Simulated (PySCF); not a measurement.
Order these species by their calculated properties.

Each SMILES stands for a single optimised conformer of the isolated species, non-relativistic unless stated. Electronic properties by PySCF.

The conformers computed, where there is a choice (atom-mapped SMILES and torsion angles):
- `[CH2:1][CH2:2][CH2:3][C:4](=[O:5])[CH:6]=[C:7]=[CH2:8]`: C1–C2–C3–C4 176°, C2–C3–C4–O5 -4°, C3–C4–C6–C7 3°
- `[CH2:1]=[CH:2][C:3]1([CH:4]=[CH2:5])[CH2:6][CH:7][O:8]1`: C1–C2–C3–C4 122°, C2–C3–C4–C5 -120°
- `[CH3:1][Si@:2]([C:3]#[N:4])([O:5][SiH2:6])[O:7][SiH3:8]`: C1–Si2–O5–Si6 -168°, C1–Si2–O7–Si8 118°
- `[CH2:1][C:2]1=[CH:3][CH:4]=[C:5]([O:6][CH3:7])[CH2:8]1`: C4–C5–O6–C7 0°
- `[H]/[C:1]=[CH:2]\[CH2:3][C:4](=[O:5])[N:6]([CH3:7])[CH3:8]`: C1–C2–C3–C4 -126°, C2–C3–C4–O5 -99°, C3–C4–N6–C7 2°
- `[CH2:1]=[CH:2][C:3]([CH3:4])([CH3:5])[NH:6][C:7]=[O:8]`: C1–C2–C3–C4 173°, C2–C3–N6–C7 178°, C3–N6–C7–O8 -1°
- `[OH:1][CH2:2][C@:3]12[CH2:4][C@@H:5]3[C:6]1[C@@H:7]3[CH2:8]2`: O1–C2–C3–C4 53°, H–O1–C2–C3 52°

(1) Rank by smallest rotational constant, lowest first (GFN2-xTB).
A. `[CH2]C1=CC=C(OC)C1` [radical]
B. `[CH2]CCC(=O)C=C=C` [radical]
C. `C[Si@](C#N)(O[SiH2])O[SiH3]` [radical]
D. `[H]/[C]=C\CC(=O)N(C)C` [radical]
E. `C=CC1(C=C)C[CH]O1` [radical]

(2) By how much do the two ends of that ranking differ?

(3) Rank by isotropic g value, highest first (unrestricted B3LYP/pcH-1, mean-field spin–orbit at GFN2-xTB geometries).
A. `OC[C@]12C[C@@H]3[C]1[C@@H]3C2` [radical]
B. `C=CC(C)(C)N[C]=O` [radical]
C. `[H]/[C]=C\CC(=O)N(C)C` [radical]
D. `[CH2]C1=CC=C(OC)C1` [radical]
E. `[CH2]CCC(=O)C=C=C` [radical]

Answers

(1) C (0.736 GHz), B (0.890 GHz), A (1.074 GHz), D (1.162 GHz), E (1.587 GHz).

(2) By 0.851 GHz, between `C=CC1(C=C)C[CH]O1` [doublet state] and `C[Si@](C#N)(O[SiH2])O[SiH3]` [doublet state].

(3) A (2.00327), D (2.00284), E (2.00263), C (2.00220), B (2.00159).

Cost: 7 timed runs behind this (inputs of 16 to 18 atoms) took 75 s to 2.2 min of wall time each (median 81 s), on one thread of Arm Neoverse N1 or Arm Neoverse V1. The hosts were shared with other jobs, which can slow a run.
